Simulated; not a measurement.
`N=C1OB1[SiH3]` + HBr → `N=C1OB1Br` + SiH₄ at 400 K and 1 bar (cleavage of the B–Si bond).

Computed with an electronic-structure code on PBE0-D4/def2-TZVP structures; ΔE is electronic, products minus reactants. CBS: MP2 limit from def2 TZ/QZ plus the TZ coupled-cluster correction, frozen cores. This one scheme is used for every species. For Br outer-core shells are correlated without core-valence functions, which leaves a few kJ/mol of doubt a bond. Scalar relativity is left out up to krypton. One conformer a species, not always the lowest.

```csv
species,CCSD(T)/CBS energy (Eh),H − E (kJ/mol),S (J/(mol·K))
`N=C1OB1[SiH3]`,-484.15916,167.6,364.7
HBr,-2573.91920,27.6,207.2
`N=C1OB1Br`,-2766.64490,97.8,334.3
SiH₄,-291.46306,96.9,218.6
```

H − E and S are ideal-gas, rigid-rotor, harmonic terms from PBE0-D4/def2-TZVP, for one conformer and one mirror image of each species. 1 Eh = 2625.50 kJ/mol, R = 8.31446 J/(mol·K).

Task: By hand: ΔE, ΔH, ΔS and ΔG.

Result: ΔE = (-2766.64490) + (-291.46306) − (-484.15916) − (-2573.91920) = -0.02960 Eh = -77.7 kJ/mol. Δ(H − E) = 97.8 + 96.9 − 167.6 − 27.6 = -0.5, so ΔH = -78.2 kJ/mol. ΔS = 334.3 + 218.6 − 364.7 − 207.2 = -19.0 J/(mol·K). ΔG = -78.2 − 400 × (-19.0)/1000 = -70.6 kJ/mol.

Task: By hand: the equilibrium constant, and the temperature at which ΔG would vanish if ΔH and ΔS stayed fixed.

Result: log₁₀ K = −ΔG/(RT ln 10) = 9.2. ΔG = 0 at ΔH/ΔS = 4116 K, far beyond where these terms or the molecules hold.

ΔH outweighs TΔS. A doubt of 5 kJ/mol in ΔE shifts log₁₀ K by 0.7 here. Other conformers and mirror images would add mixing entropy, several J/(mol·K) or more a flexible species. Modes under 60 cm⁻¹, often nearly free rotors, make the harmonic entropy too high. These are equilibria of isolated gas molecules and say nothing of rates. Largest T1 diagnostic: 0.017 (customary marks: 0.02 for closed shells, 0.045 for open ones).

Wall times of runs on species here (2 to 9 atoms): PBE0-D4/def2-TZVP relaxation (4 runs), 2 to 50 s each; PBE0-D4/def2-TZVP vibrational analysis (4 runs), 3.5 s to 2.1 min each. They ran on 2 threads of various AMD EPYC, Arm Neoverse and Intel Xeon processors (where recorded). Some hosts were shared, so the times are rough. The program was a development build.
